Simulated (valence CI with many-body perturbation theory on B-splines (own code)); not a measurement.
# Valence orbitals of Sg³³⁺

Level of theory: configuration interaction combined with many-body perturbation theory (CI+MBPT): five valence electrons over a frozen Dirac-Fock core [Xe] 4f14, radial functions for each j: 7 s, 7 p, 8 d, 6 f, 4 g, 1 h, with the one-electron correlation potential Σ1 (screened to all orders), the two-electron term Σ2, the three-electron term Σ3, Breit, model QED; selected single and double excitations, second order for the rest, scaled by the run's own slope (own B-spline code, finite nucleus).

The last digits are not significant, and no measured levels were compared; by estimate large intervals hold to a few tenths of a per cent, small ones and those within an open d or f shell to about a per cent. Excitations out of the core, of the other parity, are not computed and may begin above about 114 eV (a cautious bound); beyond it only levels of the ground parity were kept, without lifetimes.

These are the spectroscopic orbitals of the CI (the correlating ones are not listed), shaped by the core and the other valence electrons. h is the expectation value of the core's Dirac-Fock operator, without the valence repulsion; Σ1 is computed up to l = 3 at one energy for each symmetry, that of its lowest orbital but kept below the first core excitation, so for empty shells it is not the orbital's own correlation shift; Breit and QED include the response of the core.

| Orbital | h (hartree) | Σ1 (cm⁻¹) | Breit (cm⁻¹) | QED (cm⁻¹) | ⟨r⟩ (bohr) |
| --- | --- | --- | --- | --- | --- |
| 6s1/2 | -36.138 | -15597 | 6224 | 4818 | 0.8352 |
| 7s1/2 | -23.923 | -6208 | 3330 | 2590 | 1.263 |
| 8s1/2 | -17.051 | -3274 | 1954 | 1548 | 1.779 |
| 6p1/2 | -34.343 | -15232 | 9313 | 771 | 0.8581 |
| 7p1/2 | -22.932 | -6390 | 5115 | 430 | 1.296 |
| 8p1/2 | -16.444 | -3435 | 2997 | 261 | 1.824 |
| 6p3/2 | -31.477 | -10413 | 3883 | 866 | 0.9432 |
| 7p3/2 | -21.368 | -4810 | 2236 | 502 | 1.395 |
| 8p3/2 | -15.491 | -2701 | 1635 | 312 | 1.940 |
| 5d3/2 | -46.389 | -20933 | 7702 | -872 | 0.5750 |
| 6d3/2 | -28.704 | -9834 | 3499 | -291 | 0.9794 |
| 7d3/2 | -19.787 | -4938 | 1962 | -156 | 1.461 |
| 5d5/2 | -45.287 | -19006 | 4568 | -371 | 0.5917 |
| 6d5/2 | -28.178 | -9718 | 2195 | -84.4 | 0.9994 |
| 7d5/2 | -19.489 | -4920 | 1283 | -42.0 | 1.484 |
| 5f5/2 | -38.269 | -36595 | 1682 | -805 | 0.6223 |
| 6f5/2 | -24.84 | -10675 | 958 | -327 | 1.065 |
| 5f7/2 | -37.982 | -31337 | 258 | -599 | 0.6292 |
| 6f7/2 | -24.691 | -10126 | 276 | -234 | 1.072 |
| 5g7/2 | -31.339 |  | -474 | -415 | 0.6570 |
| 5g9/2 | -31.3 |  | -1050 | -364 | 0.6592 |

Among the shells of the start configuration 5d5, Σ1 is largest in size for 5d3/2, where it is 0.21 % of h.

Lowest root of each symmetry, sizes in configuration state functions:

| J | Parity | Roots | Reference | Variational | Second order | Change by selected CI (cm⁻¹) | Change by second order (cm⁻¹) |
| --- | --- | --- | --- | --- | --- | --- | --- |
| 1/2 | even | 6 | 108 | 28666 | 564347 | -6999 | -22 |
| 3/2 | even | 8 | 193 | 29006 | 1076755 | -6520 | -56 |
| 5/2 | even | 11 | 251 | 29953 | 1638066 | -6772 | -79 |
| 7/2 | even | 8 | 268 | 28286 | 1501099 | -6228 | -139 |
| 9/2 | even | 6 | 253 | 28351 | 1492254 | -6473 | -151 |
| 11/2 | even | 4 | 208 | 27893 | 1483482 | -6376 | -93 |
| 13/2 | even | 2 | 156 | 29363 | 1091978 | -6092 | -43 |
| 1/2 | odd | 7 | 48 | 31993 | 603325 | -14394 | -55 |
| 3/2 | odd | 13 | 83 | 31969 | 1175712 | -12730 | -177 |
| 5/2 | odd | 15 | 100 | 31425 | 1647290 | -14721 | -182 |
| 7/2 | odd | 17 | 99 | 30228 | 2121609 | -14617 | -302 |
| 9/2 | odd | 15 | 80 | 29892 | 1959561 | -14073 | -439 |
| 11/2 | odd | 12 | 57 | 29926 | 1803840 | -13511 | -423 |
| 13/2 | odd | 9 | 34 | 29901 | 1567172 | -13750 | -334 |
| 15/2 | odd | 5 | 17 | 30109 | 1161835 | -13986 | -179 |
| 17/2 | odd | 2 | 6 | 30764 | 725082 | -13447 | -62 |
| 19/2 | odd | 1 | 2 | 19370 | 466003 | -13410 | -28 |

Run time: the run behind this took 12 min (wall time) on one thread of Intel Xeon at 2.3 GHz. The host was shared with other jobs.
